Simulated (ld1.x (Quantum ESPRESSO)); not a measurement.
## Pseudopotential generation for carbon: TM, Wu–Cohen, scalar-relativistic.

- Element: C (Z = 6)
- Generator: ld1.x (Quantum ESPRESSO) 7.5
- Type: norm-conserving Troullier–Martins (Kleinman–Bylander form)
- Functional: Wu–Cohen
- Relativity: scalar-relativistic
- Frozen core: [He]
- Valence charge: 4
- Reference configuration: 2s2 2p2
- Partial waves: 2p (bound): rc 2.60 bohr; 3d channel at 0.3 Ry: rc 2.70 bohr; 2s (bound): rc 0.95 bohr
- Local potential: the s channel
- Core correction: Bessel-smoothed model core inside 0.85 bohr

**Question.** Estimate the cutoffs (Ry, on a coarse ladder) from which the occupation-weighted sum of valence levels, in a spherical-Bessel basis at the reference potential, stays within 10 and 1 mRy of its value at 400 Ry.

**Answer.** 35 Ry and 90 Ry.

**Question.** What does a ghost test show?

**Answer.** No extra level below or beside the all-electron valence levels (p, d, s, f tested).

**Question.** Which valence shell sets the plane-wave cutoff?

**Answer.** 2s: its level needs 80 Ry to come within 1 mRy, against 21 Ry for 2p.

**Question.** Tests: 2s2 2p1; 2s2 2p0; 2s1 2p0; 2s0 2p4; 2s2 2p1.5; 2s1 2p2; 2s1 2p3. Which has the largest error in its energy relative to the reference configuration, and how large is it?

**Answer.** 2s1 2p0, with +1311 meV (all-electron minus pseudo) on +82.93 eV.

The calculation behind this took 0.61 s on one thread (processor not recorded).
